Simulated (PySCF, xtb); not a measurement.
trans-dichloroethylene (C2H2Cl2), SMILES Cl/C=C/Cl.

xtb 6.7.1 with GFN2-xTB at its own geometry gives an orbital gap of 4.23 eV and a dipole moment of 0.00 D.

Coordinates come from a TPSSh-D3(BJ)/def2-SVP optimisation.

### Question
What does r2SCAN/def2-TZVPD run with PySCF give? (An estimate is asked for; the answer gives what the named calculation found.)

### Answer
gap 4.88 eV (levels -6.47 and -1.59 eV), dipole 0.00 D.
